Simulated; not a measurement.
Starting geometry of a relaxation: Ge2Se3, start arrangement: trigonal bipyramid, atoms in the order Se-Ge-Se-Ge-Se.

```xyz
5

Se     1.4482     0.0000     0.0000
Ge    -0.7241     1.2542     0.0000
Se    -0.7241    -1.2542     0.0000
Ge     0.0000     0.0000     2.0569
Se     0.0000     0.0000    -2.0569
```
Charge 0, spin multiplicity 1.

What does the optimisation end at, by B3LYP (VWN5)-D3(BJ)/def2-TZVP, restricted as run?

After 19 energy evaluations the energy has fallen by 407.2 kJ/mol and the atoms rearrange to a network that is three-dimensional, 6 bonds (1 Ge with 2 neighbours, 1 Ge with 3 neighbours, 2 Se with 2 neighbours, 1 Se with 3 neighbours), SMILES (connectivity only) [Ge]1[Se][Ge]2[Se][Se]12. Against the start: No longer counted as bonds: Se1–Se3 (2.51 → 3.69 Å), Ge2–Ge4 (2.52 → 3.34 Å), Se3–Se5 (2.52 → 3.76 Å). The end point (C1): not tested (no Hessian).

Final geometry:
```xyz
5

Se     1.5324     0.7520    -0.0102
Ge    -1.0274     1.0660    -0.5185
Se    -1.5715    -1.0681     0.8020
Ge     0.4968    -0.8025     1.7994
Se     0.5698     0.0526    -2.0727
```

The multiplicity was held at 1; other spin states were not compared, and one may lie lower. Bonds are judged by distance (1.2 times the sum of covalent radii, 1.32 for bridging hydrogen, 1.5 where pieces are held stiffly; atoms across a flat four-ring of two O, N, S or halogen bridges, and doubly bridged s-block atoms, are not joined).
